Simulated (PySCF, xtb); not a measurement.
In(H)2(F)(HOMe) (CH6FInO), SMILES CO.[F][InH2] (of its parts, which are bonded in the computed structure), neutral, multiplicity 1.

Harmonic wavenumbers (cm⁻¹) from GFN2-xTB (xtb) at its own minimum, in rising order: 47, 98, 126, 172, 204, 266, 337, 341, 441, 539, 571, 1026, 1057, 1129, 1290, 1404, 1459, 1462, 1628, 1692, 2933, 2967, 3012, 3421.

Task: What does PBE-D3(BJ)/def2-SVP in PySCF give at its own minimum? (The exact figures need the calculation; the answer reports its results.)

Result: 116, 120, 140, 243, 275, 301, 409, 495, 560, 573, 965, 1053, 1128, 1140, 1384, 1415, 1421, 1439, 1756, 1789, 2939, 3026, 3028, 3073. Paired by order, the mean absolute difference is 82 cm⁻¹ and the zero-point energies are 39.5 and 41.2 kcal/mol.
